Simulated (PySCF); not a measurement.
C2HCl2, SMILES [C](Cl)=CCl (connectivity only; charge and spin as stated), charge +1, multiplicity 1. Atoms are numbered in the order given.

```xyz
5

Cl    -0.1872    -2.0600     0.0000
C      0.3092    -0.5809     0.0000
C      0.7354     0.6464     0.0000
Cl    -0.2893     1.9900     0.0000
H      1.8325     0.7958     0.0000
```
Charge +1, spin multiplicity 1.

The structure is a stationary point at PBE0-D3(BJ)/def2-SVP. The multiplicity is an assumed one; other spin states were not compared. The isomer is the one that the SMILES or the coordinates give; other isomers of the formula were not compared.

These are B3LYP/def2-TZVPD in PySCF values and carry that method's errors.

ESP charges are fitted to the potential on shells at 1.4 to 2.0 van der Waals radii. Atomic charges (e):

```json
[
 {"atom": "Cl1", "ESP fit": "0.51", "meta-Löwdin": "0.51"},
 {"atom": "C2", "ESP fit": "0.17", "meta-Löwdin": "0.16"},
 {"atom": "C3", "ESP fit": "[?]", "meta-Löwdin": "-0.10"},
 {"atom": "Cl4", "ESP fit": "[?]", "meta-Löwdin": "0.19"},
 {"atom": "H5", "ESP fit": "[?]", "meta-Löwdin": "0.23"}
]
```

Task: Some entries are withheld; supply them. (Estimate from the structure and the level; the computed values follow.)

Result: 
- C3, ESP fit: -0.32
- Cl4, ESP fit: 0.28
- H5, ESP fit: 0.36
